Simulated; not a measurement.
C2H8O2Si can be A, `COC[SiH2]O`, or B, `C[SiH2]C(O)O`.

Isolated molecules relaxed with PBE0-D4/def2-TZVP; ΔE leaves out vibrations. CCSD(T)/CBS is the MP2 limit (def2-TZVPP, def2-QZVPP) plus CCSD(T) − MP2 in def2-TZVPP, frozen cores. Functionals use def2-TZVPP. B3LYP here is the variant with VWN-RPA as its local correlation; programs differ in this. Each species was taken in one conformer, which may not be the lowest.

(1) Which isomer does CCSD(T)/CBS put lower? Give the gap. (An estimate is asked.)

(2) Give E(B) − E(A) in kcal/mol with HF/def2-TZVPP, MP2/def2-TZVPP, B3LYP, PBE0-D4, CCSD/def2-TZVPP, PBE-D4, r2SCAN-D4. (Estimate.)

Largest T1 diagnostic: 0.011.

Results:

(1) The program gave: A, by 14.2 kcal/mol.

(2) Computed: HF/def2-TZVPP 17.4, MP2/def2-TZVPP 14.7, B3LYP 14.3, PBE0-D4 12.1, CCSD/def2-TZVPP 14.7, PBE-D4 11.2, r2SCAN-D4 13.3. None reverses the order clearly.

From PBE to PBE0 (25 % exact exchange), in def2-TZVPP and without D4, E(B) − E(A) moves by +1.0 kcal/mol. In def2-TZVPP, CCSD(T) changes the Hartree–Fock value by −3.2 kcal/mol (the triples alone add −0.4 kcal/mol) and MP2 changes it by −2.7 kcal/mol.

Wall-clock times of runs on species here (13 atoms): PBE-D4/def2-TZVPP single point (2 runs), 1.9 to 2.5 s each; PBE0-D4/def2-TZVP vibrational analysis, 2.7 min. They ran on 4 threads of Arm Neoverse V2 or Intel Xeon Platinum 8488C. The hosts were shared with other jobs. The program was a development build.
